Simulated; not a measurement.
Reactions of CH₇AsOSi, SMILES `CO[AsH][SiH3]`.

Computed with an electronic-structure code on PBE0-D4/def2-TZVP structures; ΔE is electronic, products minus reactants. CCSD(T)/CBS adds triple-zeta CCSD(T) − MP2 to the extrapolated MP2 energy (def2 sets, frozen cores). This one scheme is used for every species. No spin–orbit coupling; open shells (•) take unrestricted orbitals. For As outer-core shells are correlated without core-valence functions, which leaves a few kJ/mol of doubt a bond. Scalar relativity is left out up to krypton. One conformer a species, not always the lowest.

Task: Order these by ΔE at CCSD(T)/CBS, lowest first. (An estimate is asked.)
A. `CO[AsH][SiH3]` + `COCS` → `COCS[SiH3]` + `CO[AsH2]`
B. `CO[AsH][SiH3]` → `CO[AsH2]` + `[SiH2]`
C. `CO[AsH][SiH3]` + NH₃ → `N[AsH][SiH3]` + CH₃OH
D. `CO[AsH][SiH3]` → `CO[AsH]`• + `[SiH3]`•
E. `CO[AsH][SiH3]` → `[SiH3][AsH2]` + `C=O`
F. `CO[AsH][SiH3]` + `COB(C)O` → `COB(C)O[SiH3]` + `CO[AsH2]`
G. `CO[AsH][SiH3]` + `[SiH3]P` → `[SiH3]P[SiH3]` + `CO[AsH2]`
H. `CO[AsH][SiH3]` + H₂ → `[SiH3][AsH2]` + CH₃OH

Result: F (-71.8 kJ/mol), H (-57.9 kJ/mol), A (-41.0 kJ/mol), G (-12.6 kJ/mol), C (+11.4 kJ/mol), E (+67.1 kJ/mol), B (+252.2 kJ/mol), D (+264.4 kJ/mol).

Largest T1 diagnostic: 0.016, for `CO[AsH]`•.

Wall times of runs on species here: PBE0-D4/def2-TZVP vibrational analysis (14 runs), 0.15 s to 13 min each. They ran on 2 to 4 threads of AMD EPYC 7R13 or Arm Neoverse V1 (where recorded). Some shared hosts; development build.
